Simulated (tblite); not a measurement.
A geometry optimisation, step by step.

C3H10GeO3Si2.
Numbering: `[CH:1]#[C:2][SiH2:3][O:4][Si@H:5]([O:6][CH3:7])[O:8][GeH3:9]` (hydrogens: H10 on C1; H11, H12 on Si3; H13 on Si5; H14, H15, H16 on C7; H17, H18, H19 on Ge9)

Computed with GFN2-xTB (tblite), gas phase: L-BFGS steps from a force-field or distance-geometry start until the largest atomic force falls under 0.01 eV/Å. 4 of its 251 geometries are shown.

Step 0: E = -794.7343 eV, largest atomic force 3.407 eV/Å
```
atom  x, y, z in Å  |  force x, y, z in eV/Å
C1      4.601   -1.346    0.544   -1.900   0.799  -0.698
C2      3.543   -0.889    0.136    2.789  -1.369   1.399
Si3     1.983   -0.222   -0.452   -1.580   0.619   0.282
O4      0.793   -0.344    0.781   -1.039   1.197  -2.468
Si5    -0.652    0.343    0.168    0.545   1.112   2.174
O6     -0.485    2.067    0.111   -0.585  -2.853  -0.282
C7     -1.505    2.603   -0.689   -0.618   0.848   0.080
O8     -1.961   -0.053    1.197    1.658  -0.424  -1.594
Ge9    -2.248   -1.814    0.955   -0.184  -0.566   0.367
H10     5.506   -1.738    0.900    0.139  -0.034   0.006
H11     2.171    1.191   -0.823   -0.060  -0.185   0.115
H12     1.548   -0.989   -1.636    0.004  -0.017   0.172
H13    -0.925   -0.162   -1.190    0.070   0.159   0.309
H14    -1.399    3.703   -0.701    0.064  -0.397   0.127
H15    -1.426    2.259   -1.737   -0.195   0.015   0.493
H16    -2.515    2.369   -0.256    0.788   0.087  -0.535
H17    -3.409   -2.264    1.882    0.385   0.423  -0.275
H18    -2.653   -2.094   -0.518    0.153   0.206   0.498
H19    -0.978   -2.612    1.323   -0.435   0.379  -0.170
```

Step 83: E = -796.0959 eV, largest atomic force 0.034 eV/Å
```
atom  x, y, z in Å  |  force x, y, z in eV/Å
C1      3.974   -1.382    1.222   -0.005   0.006  -0.006
C2      3.331   -0.873    0.343   -0.023  -0.004   0.010
Si3     2.368   -0.099   -1.040    0.021   0.007   0.011
O4      0.800   -0.413   -0.740   -0.010   0.017  -0.002
Si5    -0.693    0.170   -0.856   -0.014   0.014   0.008
O6     -0.581    1.752   -0.547   -0.001   0.008  -0.017
C7     -1.640    2.612   -0.241   -0.001   0.008   0.002
O8     -1.676   -0.507    0.238    0.017  -0.026   0.010
Ge9    -2.089   -1.860    1.231   -0.020   0.019  -0.018
H10     4.536   -1.828    1.992   -0.005   0.001   0.008
H11     2.609    1.344   -1.088    0.004  -0.021   0.014
H12     2.681   -0.782   -2.297   -0.014  -0.009  -0.030
H13    -1.230   -0.130   -2.175    0.005   0.005   0.004
H14    -1.232    3.472    0.292   -0.017  -0.018  -0.015
H15    -2.127    2.951   -1.160    0.013  -0.006   0.012
H16    -2.381    2.109    0.384    0.008   0.015   0.003
H17    -2.849   -1.226    2.360    0.012  -0.005  -0.002
H18    -2.968   -2.744    0.393    0.009  -0.008   0.004
H19    -0.844   -2.556    1.681    0.024  -0.004   0.004
```

Step 167: E = -796.2009 eV, largest atomic force 0.015 eV/Å
```
atom  x, y, z in Å  |  force x, y, z in eV/Å
C1      2.758   -1.417    1.500    0.007  -0.001   0.006
C2      2.626   -0.915    0.415   -0.004  -0.001  -0.001
Si3     2.396   -0.130   -1.253    0.001   0.006  -0.005
O4      0.831   -0.117   -1.685    0.000   0.009   0.006
Si5    -0.692    0.227   -1.309    0.002   0.001  -0.006
O6     -0.647    1.707   -0.660   -0.003   0.009   0.002
C7     -1.681    2.342    0.030    0.006  -0.008  -0.006
O8     -1.359   -0.869   -0.318    0.002   0.009  -0.008
Ge9    -1.392   -1.586    1.255   -0.010  -0.001  -0.005
H10     2.888   -1.857    2.448    0.001  -0.001   0.004
H11     2.889    1.247   -1.181   -0.006  -0.008  -0.004
H12     3.006   -0.964   -2.289   -0.001  -0.003   0.002
H13    -1.472    0.108   -2.526    0.003  -0.001  -0.003
H14    -1.255    3.177    0.587   -0.003  -0.004   0.003
H15    -2.431    2.719   -0.670    0.003  -0.007   0.007
H16    -2.168    1.650    0.725   -0.007   0.002  -0.003
H17    -1.933   -0.562    2.221    0.006  -0.005   0.000
H18    -2.358   -2.720    1.073    0.004   0.010   0.010
H19    -0.015   -2.030    1.631   -0.001  -0.008   0.001
```

Step 250: E = -796.2647 eV, largest atomic force 0.008 eV/Å
```
atom  x, y, z in Å  |  force x, y, z in eV/Å
C1      2.458   -1.244    1.638   -0.002   0.004   0.001
C2      2.489   -0.865    0.495    0.005  -0.004   0.004
Si3     2.447   -0.275   -1.265   -0.002  -0.007  -0.004
O4      1.032    0.441   -1.601    0.001   0.002  -0.001
Si5    -0.554    0.431   -1.342    0.001  -0.002   0.004
O6     -0.835    1.843   -0.609    0.004   0.004  -0.006
C7     -1.990    2.173    0.095    0.001  -0.004   0.004
O8     -1.056   -0.827   -0.454    0.001  -0.004   0.003
Ge9    -1.060   -1.487    1.148   -0.001   0.006  -0.004
H10     2.466   -1.571    2.639    0.000  -0.004   0.000
H11     3.431    0.785   -1.470    0.003   0.006   0.004
H12     2.571   -1.440   -2.146   -0.002   0.000  -0.001
H13    -1.235    0.248   -2.610   -0.006  -0.003  -0.001
H14    -1.761    3.010    0.756   -0.002   0.001   0.001
H15    -2.788    2.462   -0.593    0.001   0.000  -0.001
H16    -2.339    1.322    0.694   -0.004   0.000   0.004
H17    -0.497   -0.500    2.129   -0.002   0.005  -0.002
H18    -2.521   -1.742    1.413    0.000   0.003  -0.002
H19    -0.269   -2.754    1.073    0.004  -0.006  -0.001
```

Problem. Summarise the path.

Solution. The energy falls by 147.66 kJ/mol from step 0 to step 250; nine tenths of that is first reached at step 108. It rises by more than 0.2 meV at steps 104, 110, 115, 189 and 197. The largest force goes from 3.407 to 0.008 eV/Å. Among the bonds Si5–O6 changes most, from 1.733 to 1.616 Å; the atoms move by 1.863 Å rms after alignment.

The cost below is that of the whole relaxation. The run took 2.8 s on an Arm Neoverse V1 with one thread, no GPU (shared host).
